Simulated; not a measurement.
Initial-state core-level shifts of neutral dubnium when its valence configuration changes from [Rn] 5f14 6d3 7s2. All-electron calculation, scalar-relativistic Kohn-Sham, BLYP, spin-polarised, spherical densities, finite nucleus; open shells are filled with parallel spins first (spin-orbit coupling, left out, can overturn this in heavy ions); Fermi nuclear charge, rms radius 5.96 fm (estimated from 0.836 A^(1/3) + 0.57 fm). Program: a radial shooting solver on a logarithmic mesh with Libxc functionals. Shifts are changes of the shell-averaged eigenvalues in eV (positive: less bound); the change of the density at the nucleus, which sets a Mossbauer isomer shift, is in e/bohr^3, on a base of 2.138e+07.

valence                    1s       3d       4f       6s  density at nucleus
5f14 6d5               +1.807   +1.913   +1.898   +2.004               -1167
5f12 6d3 7s2 7p2      -20.034  -21.857  -21.643  -14.736               +1227
5f14 6d4 7s1           +1.098   +1.149   +1.141   +1.189                -578
5f14 6d2 7s2 7p1       -3.131   -3.168   -3.159   -3.197                +168
5f14 6d3 7s1 7p1       -1.725   -1.706   -1.710   -1.706                -513
5f13 6d4 7s2           -6.356   -7.179   -7.106   -3.849                +408
5f13 6d3 7s2 7p1       -9.728  -10.592  -10.508   -7.262                +592
5f12 6d5 7s2          -12.872  -14.600  -14.423   -7.575                +825
5f14 6d3 7s1.5 7p0.5   -0.900   -0.889   -0.892   -0.889                -242

Cost: 10 timed runs behind this needed 0.56 to 0.64 s of wall time each (median 0.59 s), on one thread (processor not recorded).
